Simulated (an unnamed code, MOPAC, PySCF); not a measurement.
Lewis adduct: BFH2 (SMILES BF) (first 4 atoms) with NH3 (SMILES N); geometry from B3LYP-D3(BJ)/def2-TZVP, rigid monomers moved along the line of their centres of mass till B1···N5 is 2.96 Å.
(charge 0, multiplicity 1):
```xyz
8

B     -0.126    -0.373     1.437
F      0.937     0.379     0.922
H     -1.221     0.094     1.209
H     -0.026    -1.566     1.253
N     -0.205    -0.352     4.400
H     -0.256     0.632     4.654
H      0.702    -0.707     4.691
H     -0.930    -0.856     4.903
```

Interaction energies are E(AB) − E(A) − E(B) at the monomers' geometry in the complex; basis-set methods are counterpoise corrected.

Cores are frozen in the correlated methods. CBS: X⁻³ extrapolation of the correlation energy, Hartree–Fock from the larger set. The state reached by PM7 isn't checked; PM7 holds dispersion and hydrogen-bond terms.

Programs: unnamed code (Gaussian basis) for Hartree–Fock, density functionals and correlated methods; MOPAC for PM7 (differences of heats of formation); PySCF for the dispersion terms.

### Question
Estimate the interaction energy that MP2/CBS(aug-cc-pVDZ, aug-cc-pVTZ) + ΔCCSD(T)/aug-cc-pVDZ returns for this input.

### Answer
-334 meV

### Question
Predict the interaction energy from PM7.

### Answer
-187 meV

### Question
Give the interaction energy at the level r2SCAN-D4/def2-TZVPPD.

### Answer
-380 meV

The unnamed code is a program for electronic structure.
